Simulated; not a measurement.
Results of a calculation; reference values are marked as such.
Am33+, configuration [Kr] 4d10 4f14 5s2.

Level of theory: scalar-relativistic Kohn-Sham, PBE, spin-polarised, spherical densities, finite nucleus; Fermi nuclear charge, rms radius 5.9048 fm (a radial shooting solver on a logarithmic mesh with Libxc functionals).

Energy parts (eV):
part                       energy
total                  -812598.08
kinetic                 969895.83
electron-nucleus      -2004927.47
Hartree                 234971.45
exchange-correlation    -12537.89

Orbitals (lengths in bohr, moments of r in powers of bohr; <r^-3> diverges for s and p1/2; r(90%) holds 90 % of the orbital's charge):
| orbital | occ. | eigenvalue (eV) | r(90%) | <r^-3> |
|---|---|---|---|---|
| 1s | 2 | -126429.6 | 0.0242 | - |
| 2s | 2 | -24755.34 | 0.0854 | - |
| 2p | 6 | -20525.71 | 0.0840 | 54560 |
| 3s | 2 | -7044.321 | 0.207 | - |
| 3p | 6 | -5877.243 | 0.218 | 13450 |
| 3d | 10 | -4914.695 | 0.205 | 1453 |
| 4s | 2 | -2525.450 | 0.430 | - |
| 4p | 6 | -2139.763 | 0.467 | 3690 |
| 4d | 10 | -1770.168 | 0.490 | 370.7 |
| 4f | 14 | -1388.328 | 0.489 | 86.20 |
| 5s | 2 | -1219.771 | 0.801 | - |

The highest occupied level is 5s at -1219.8 eV. For comparison, the ionisation energy in NIST's Atomic Spectra Database is 1240 eV (theoretical). In exact Kohn-Sham theory the highest level is minus the ionisation energy; the functional's error, spin-orbit coupling or QED terms that a run lacks, the filling of open shells and the uncertainty of a tabulated value can all part the two. Summed over all electrons, <r^2> = 5.017 bohr^2, which gives a Langevin (diamagnetic) susceptibility term of -3.97 x 10^-6 cm^3/mol.

Beside tabulated values, note that scalar-relativistic runs lack spin-orbit coupling.

The run behind this took 0.24 s of wall time on one thread (processor not recorded).
